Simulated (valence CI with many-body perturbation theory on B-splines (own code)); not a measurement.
# E1 line list for Fl LXXXII

Calculated by configuration interaction combined with many-body perturbation theory (CI+MBPT): five valence electrons over a frozen Dirac-Fock core [Ar] 3d10, radial functions for each j: 9 s, 9 p, 8 d, 6 f, 3 g, 1 h, with the one-electron correlation potential Σ1 (screened to all orders), the two-electron term Σ2, the three-electron term Σ3, Breit, model QED; selected single and double excitations, second order for the rest (own B-spline code, finite nucleus).

No measured spectrum was set against this ion. As an estimate, large intervals hold to a few tenths of a per cent, small ones and those within an open d or f shell to about a per cent. Among the levels kept, up to 620 cm⁻¹ of a level comes from second order outside the variational space, and about a tenth of that is noise between levels of different J, which matters for small intervals. The start configuration was taken from a lighter ion of the sequence.

Lines 201 to 248 of 248 in falling wavelength, among levels below 15567 × 10³ cm⁻¹, chosen from the strongest by gf and those to the six lowest levels. Wavelengths and rates use the calculated energies. Electric multipoles are in the length gauge, E1 and E2 with the static RPA response of the core. Weak lines are less certain than strong ones. Lines between different terms over intervals too small for the method are left out, as are lines whose strength nearly cancels. Where a level lies close to another of its J and parity, the split of strength between their lines is uncertain. The highest levels of a list are the least certain.

Levels are named by their leading jj configuration (3d3/2^4 stands for four electrons in 3d with j = 3/2), which in mixed levels can hold well under half, so a name can repeat and another be missing. Letters in brackets count levels of one name in rising energy.

```csv
λ vac (nm),Upper,Lower,A (s⁻¹),S (a.u.)
0.9575,(4s 4p1/2^2 4p3/2 4d3/2) J=5/2 [b],(4s^2 4p1/2^2 4d3/2) J=3/2,3.38e+13,8.77e-02
0.9572,(4s 4p1/2^2 4p3/2 4d5/2) J=3/2 [b],(4s^2 4p1/2^2 4d5/2) J=5/2,2.00e+13,3.46e-02
0.9561,(4s 4p1/2^2 4p3/2 4d3/2) J=1/2 [b],(4s^2 4p1/2^2 4d3/2) J=3/2,2.76e+13,2.38e-02
0.9539,(4s 4p1/2^2 4p3/2 4d5/2) J=5/2 [b],(4s^2 4p1/2^2 4d5/2) J=5/2,1.76e+13,4.52e-02
0.9215,(4s^2 4p1/2 4d3/2 4d5/2) J=7/2 [a],(4s^2 4p1/2^2 4d5/2) J=5/2,2.45e+10,7.57e-05
0.9192,(4s^2 4p1/2 4d3/2 4d5/2) J=5/2 [a],(4s^2 4p1/2^2 4d5/2) J=5/2,1.45e+12,3.35e-03
0.9182,(4s^2 4p1/2 4p3/2 4d3/2) J=5/2 [a],(4s^2 4p1/2^2 4p3/2) J=3/2,8.10e+09,1.86e-05
0.9168,(4s^2 4p1/2 4p3/2 4d3/2) J=3/2 [a],(4s^2 4p1/2^2 4p3/2) J=3/2,2.71e+12,4.12e-03
0.9167,(4s^2 4p1/2 4p3/2 4d3/2) J=1/2 [a],(4s^2 4p1/2^2 4p3/2) J=3/2,1.15e+09,8.78e-07
0.9150,(4s^2 4p1/2 4d3/2 4d5/2) J=3/2 [a],(4s^2 4p1/2^2 4d5/2) J=5/2,6.71e+11,1.01e-03
0.9135,(4s^2 4p1/2 4d3/2^2) J=5/2,(4s^2 4p1/2^2 4d3/2) J=3/2,2.21e+13,4.98e-02
0.9037,(4s^2 4p1/2 4p3/2 4f5/2) J=7/2 [a],(4s^2 4p1/2^2 4d5/2) J=5/2,1.57e+11,4.57e-04
0.9037,(4s^2 4p1/2 4p3/2 4f5/2) J=5/2 [a],(4s^2 4p1/2^2 4d5/2) J=5/2,1.81e+11,3.95e-04
0.9021,(4s^2 4p1/2 4p3/2 4f5/2) J=3/2 [a],(4s^2 4p1/2^2 4d5/2) J=5/2,4.16e+11,6.03e-04
0.9020,(4s^2 4p1/2 4p3/2 4f5/2) J=7/2 [b],(4s^2 4p1/2^2 4d5/2) J=5/2,3.54e+13,1.03e-01
0.9003,(4s^2 4p1/2 4p3/2 4f5/2) J=5/2 [b],(4s^2 4p1/2^2 4d5/2) J=5/2,2.52e+13,5.45e-02
0.8934,(4s^2 4p1/2 4p3/2 4d3/2) J=5/2 [b],(4s^2 4p1/2^2 4p3/2) J=3/2,5.59e+13,1.18e-01
0.8927,(4s^2 4p1/2 4p3/2 4f5/2) J=3/2 [b],(4s^2 4p1/2^2 4d5/2) J=5/2,1.53e+13,2.15e-02
0.8907,(4s^2 4p1/2 4d3/2^2) J=1/2,(4s^2 4p1/2^2 4d3/2) J=3/2,5.41e+13,3.77e-02
0.8905,(4s^2 4p1/2 4p3/2 4d3/2) J=3/2 [b],(4s^2 4p1/2^2 4p3/2) J=3/2,8.32e+13,1.16e-01
0.8896,(4s^2 4p1/2 4p3/2 4d3/2) J=1/2 [b],(4s^2 4p1/2^2 4p3/2) J=3/2,6.51e+13,4.52e-02
0.8890,(4s^2 4p1/2 4d3/2 4d5/2) J=5/2 [b],(4s^2 4p1/2^2 4d5/2) J=5/2,4.57e+13,9.51e-02
0.8877,(4s^2 4p1/2 4d3/2 4d5/2) J=3/2 [b],(4s^2 4p1/2^2 4d5/2) J=5/2,5.62e+13,7.77e-02
0.8856,(4s^2 4p1/2 4d3/2^2) J=3/2,(4s^2 4p1/2^2 4d3/2) J=3/2,1.02e+14,1.40e-01
0.8819,(4s^2 4p1/2 4d3/2 4d5/2) J=7/2 [b],(4s^2 4p1/2^2 4d5/2) J=5/2,3.23e+13,8.74e-02
0.8485,(4s 4p1/2^2 4p3/2 4d5/2) J=5/2 [a],(4s^2 4p1/2^2 4d3/2) J=3/2,1.67e+07,3.01e-08
0.8419,(4s 4p1/2^2 4p3/2 4d5/2) J=3/2 [a],(4s^2 4p1/2^2 4d3/2) J=3/2,5.48e+11,6.46e-04
0.8312,(4s 4p1/2^2 4p3/2 4d5/2) J=1/2,(4s^2 4p1/2^2 4d3/2) J=3/2,8.05e+10,4.56e-05
0.8292,(4s 4p1/2^2 4p3/2 4d5/2) J=3/2 [b],(4s^2 4p1/2^2 4d3/2) J=3/2,4.15e+09,4.67e-06
0.8267,(4s 4p1/2^2 4p3/2 4d5/2) J=5/2 [b],(4s^2 4p1/2^2 4d3/2) J=3/2,7.76e+09,1.30e-05
0.8006,(4s^2 4p1/2 4d3/2 4d5/2) J=5/2 [a],(4s^2 4p1/2^2 4d3/2) J=3/2,2.32e+09,3.53e-06
0.8003,(4s^2 4p1/2 4p3/2 4d5/2) J=3/2 [a],(4s^2 4p1/2^2 4p3/2) J=3/2,5.57e+10,5.63e-05
0.7985,(4s^2 4p1/2 4p3/2 4d5/2) J=5/2 [a],(4s^2 4p1/2^2 4p3/2) J=3/2,5.54e+10,8.35e-05
0.7974,(4s^2 4p1/2 4d3/2 4d5/2) J=3/2 [a],(4s^2 4p1/2^2 4d3/2) J=3/2,4.44e+10,4.45e-05
0.7959,(4s^2 4p1/2 4d3/2 4d5/2) J=1/2,(4s^2 4p1/2^2 4d3/2) J=3/2,4.88e+06,2.43e-09
0.7906,(4s^2 4p1/2 4p3/2 4d5/2) J=5/2 [b],(4s^2 4p1/2^2 4p3/2) J=3/2,5.21e+09,7.62e-06
0.7888,(4s^2 4p1/2 4p3/2 4f5/2) J=5/2 [a],(4s^2 4p1/2^2 4d3/2) J=3/2,4.68e+08,6.81e-07
0.7876,(4s^2 4p1/2 4p3/2 4f5/2) J=3/2 [a],(4s^2 4p1/2^2 4d3/2) J=3/2,3.68e+09,3.55e-06
0.7863,(4s^2 4p1/2 4p3/2 4d5/2) J=3/2 [b],(4s^2 4p1/2^2 4p3/2) J=3/2,1.10e+11,1.06e-04
0.7862,(4s^2 4p1/2 4p3/2 4f5/2) J=5/2 [b],(4s^2 4p1/2^2 4d3/2) J=3/2,2.18e+10,3.14e-05
0.7854,(4s^2 4p1/2 4p3/2 4d5/2) J=1/2,(4s^2 4p1/2^2 4p3/2) J=3/2,1.73e+11,8.27e-05
0.7804,(4s^2 4p1/2 4p3/2 4f5/2) J=3/2 [b],(4s^2 4p1/2^2 4d3/2) J=3/2,1.52e+09,1.43e-06
0.7776,(4s^2 4p1/2 4p3/2 4f5/2) J=1/2,(4s^2 4p1/2^2 4d3/2) J=3/2,1.97e+10,9.15e-06
0.7775,(4s^2 4p1/2 4d3/2 4d5/2) J=5/2 [b],(4s^2 4p1/2^2 4d3/2) J=3/2,3.70e+09,5.16e-06
0.7766,(4s^2 4p1/2 4d3/2 4d5/2) J=3/2 [b],(4s^2 4p1/2^2 4d3/2) J=3/2,1.56e+10,1.44e-05
0.6603,(4s 4p1/2^2 4d3/2^2) J=3/2,(4s^2 4p1/2^2 4p3/2) J=3/2,8.93e+07,5.08e-08
0.6566,(4s 4p1/2^2 4d3/2^2) J=5/2,(4s^2 4p1/2^2 4p3/2) J=3/2,2.94e+10,2.47e-05
0.6519,(4s 4p1/2^2 4d3/2^2) J=1/2,(4s^2 4p1/2^2 4p3/2) J=3/2,7.99e+09,2.18e-06
```

Cost: the run behind this took 4 min (wall time) on one thread of Arm Neoverse V1. The host was shared with other jobs.
